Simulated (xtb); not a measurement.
AlF₂ (SMILES [F][Al][F]), doublet, at a GFN2-xTB geometry (such geometries of metal compounds can be far from the true shape) (the spin is typed, not shown lowest).

Input for xtb:
```
$ xtb mol.xyz --gfn 1 --uhf 1 --json

# file mol.xyz
3

Al     0.30691416     0.12978758     0.10495073
F     -0.37803201     1.08352591    -1.07437289
F     -0.06528844    -1.27099685     0.92277739
```

### Question
What does this run give for the dipole moment, partial charges in atom order?

### Answer

```yaml
dipole_moment: 2.17 D
partial_charges_in_atom_order: Al1 0.62, F2 -0.31, F3 -0.31
```
